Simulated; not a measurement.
`C[Se][Ga]([F])[F]` + H₂ → `[F][Ga]([F])[SeH]` + CH₄ at 500 K and 1 bar (hydrogenolysis of the Se–C bond).

Isolated molecules relaxed with PBE0-D4/def2-TZVP; ΔE leaves out vibrations. CBS: MP2 limit from def2 TZ/QZ plus the TZ coupled-cluster correction, frozen cores. This one scheme is used for every species. For Ga, Se outer-core shells are correlated without core-valence functions, which leaves a few kJ/mol of doubt a bond. Scalar relativity is left out up to krypton. Each species was taken in one conformer, which may not be the lowest.

```
            species  CCSD(T)/CBS energy (Eh)  H − E (kJ/mol)  S (J/(mol·K))
`C[Se][Ga]([F])[F]`              -4564.21286           158.2          458.1
                 H₂                 -1.17544            41.0          145.5
`[F][Ga]([F])[SeH]`              -4524.95394            68.9          387.3
                CH₄                -40.46206           135.6          206.8
```

H − E and S are ideal-gas, rigid-rotor, harmonic terms from PBE0-D4/def2-TZVP, for one conformer and one mirror image of each species. For small species the MP2-based limit differs from directly extrapolated CCSD(T) by up to some mEh (0.8 for H₂); such offsets cancel only in part. 1 Eh = 2625.50 kJ/mol, R = 8.31446 J/(mol·K).

**Question.** By hand: ΔE, ΔH, ΔS and ΔG.

**Answer.** ΔE = (-4524.95394) + (-40.46206) − (-4564.21286) − (-1.17544) = -0.02770 Eh = -72.7 kJ/mol. Δ(H − E) = 68.9 + 135.6 − 158.2 − 41.0 = 5.3, so ΔH = -67.4 kJ/mol. ΔS = 387.3 + 206.8 − 458.1 − 145.5 = -9.5 J/(mol·K). ΔG = -67.4 − 500 × (-9.5)/1000 = -62.7 kJ/mol.

**Question.** By hand: the equilibrium constant, and the temperature at which ΔG would vanish if ΔH and ΔS stayed fixed.

**Answer.** log₁₀ K = −ΔG/(RT ln 10) = 6.6. ΔG = 0 at ΔH/ΔS = 7095 K, far beyond where these terms or the molecules hold.

The number of gas molecules stays the same, so ΔS is small and ΔH decides. A doubt of 5 kJ/mol in ΔE shifts log₁₀ K by 0.5 here. Other conformers and mirror images would add mixing entropy, several J/(mol·K) or more a flexible species. Modes under 60 cm⁻¹, often nearly free rotors, make the harmonic entropy too high. These are equilibria of isolated gas molecules and say nothing of rates. Largest T1 diagnostic: 0.013 (customary marks: 0.02 for closed shells, 0.045 for open ones).

Wall-clock times of runs on species here (2 to 8 atoms): PBE0-D4/def2-TZVP relaxation (4 runs), 0.15 to 43 s each; PBE0-D4/def2-TZVP vibrational analysis (4 runs), 0.15 s to 3 min each. They ran on 2 to 4 threads of AMD EPYC 7R13 or Arm Neoverse V1 (where recorded). Some hosts were shared, and the program was a development build.
